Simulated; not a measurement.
Consider the formal exchange of groups at the Al–Si bond: `C[O][Al]([NH2])[SiH3]` + `NC(N)=S` → `C[O][Al]([NH2])[NH2]` + `NC([SiH3])=S`.

Calculated with an electronic-structure code (gas phase, PBE0-D4/def2-TZVP geometries, no zero-point term in ΔE). CBS: MP2 limit from def2 TZ/QZ plus the TZ coupled-cluster correction, frozen cores. Functionals use def2-TZVPP. One conformer a species, not always the lowest.

`C[O][Al]([NH2])[SiH3]`:

```xyz
13

C     0.493    0.038   -2.302
O     1.024    0.364   -1.055
Al    0.473    0.247    0.538
N     1.561    0.816    1.802
Si   -1.733   -0.671    1.057
H    -0.513   -0.398   -2.236
H     0.429    0.931   -2.933
H     1.138   -0.687   -2.812
H     2.478    1.203    1.648
H     1.346    0.797    2.785
H    -2.003   -0.679    2.523
H    -2.822    0.116    0.410
H    -1.871   -2.076    0.574
```

`NC(N)=S`:

```xyz
8

N     0.259    1.013    0.538
C     0.301   -0.288    0.164
N    -0.636   -0.652   -0.744
S     1.415   -1.353    0.770
H     1.027    1.328    1.103
H    -0.187    1.696   -0.052
H    -0.704   -1.637   -0.927
H    -1.475   -0.106   -0.853
```

`C[O][Al]([NH2])[NH2]`:

Z-matrix (Å, degrees):
```
C
O 1 1.391
H 1 1.096 2 110.6
H 1 1.096 2 110.3 3 119.0
H 1 1.099 2 113.0 3 -120.6
Al 2 1.688 1 135.9 3 116.1
N 6 1.762 2 117.1 1 179.0
N 6 1.767 2 121.0 1 -1.0
H 7 1.005 6 125.8 2 179.3
H 7 1.006 6 123.7 2 -0.5
H 8 1.006 6 124.7 2 -1.1
H 8 1.006 6 125.3 2 179.1
```

`NC([SiH3])=S`:

Z-matrix (Å, degrees):
```
Si
C 1 1.892
H 1 1.480 2 108.6
H 1 1.480 2 108.6 3 -121.1
H 1 1.495 2 110.0 3 119.4
S 2 1.643 1 116.2 3 60.7
N 2 1.335 1 119.7 3 -119.3
H 7 1.010 2 119.5 1 180.0
H 7 1.006 2 121.8 1 -0.0
```

**Question.** Is it downhill or uphill in electronic energy at CCSD(T)/CBS, and by how much? (Best estimate.)

**Answer.** The program gave: Downhill: ΔE = -0.78 eV.

**Question.** What do these levels give: PBE-D4, r2SCAN-D4, ωB97X-V, ωB97M-V, B2PLYP, r2SCAN, PBE0, CCSD/def2-TZVPP, MP2/def2-QZVPP, SCS-MP2/def2-QZVPP, MP2/CBS(def2), CCSD/CBS(def2)? (Estimate.)

**Answer.** Computed: PBE-D4 -0.49, r2SCAN-D4 -0.62, ωB97X-V -0.60, ωB97M-V -0.71, B2PLYP -0.74, r2SCAN -0.62, PBE0 -0.49, CCSD/def2-TZVPP -0.72, MP2/def2-QZVPP -0.87, SCS-MP2/def2-QZVPP -0.87, MP2/CBS(def2) -0.88, CCSD/CBS(def2) -0.77 eV.

Largest T1 diagnostic among the species: 0.018.

In def2-TZVPP, CCSD(T) changes the Hartree–Fock value by −0.09 eV (the triples alone add −0.01 eV) and MP2 changes it by −0.19 eV.

Wall times of runs on species here (8 to 13 atoms): PBE-D4/def2-TZVPP single point (4 runs), 2.5 to 3.8 s each; r2SCAN-D4/def2-TZVPP single point (4 runs), 4.5 to 7.5 s each; B97M-V/def2-TZVPP single point (3 runs), 8 to 12 s each; wB97M-V/def2-TZVPP single point (4 runs), 10 to 17 s each; PBE0-D4/def2-TZVP relaxation (4 runs), 20 s to 2 min each; CCSD(T)/def2-TZVPP single point (4 runs), 56 s to 4.2 min each. They ran on 2 to 4 threads of Arm Neoverse V1 (where recorded). Some hosts were shared, and the program was a development build.
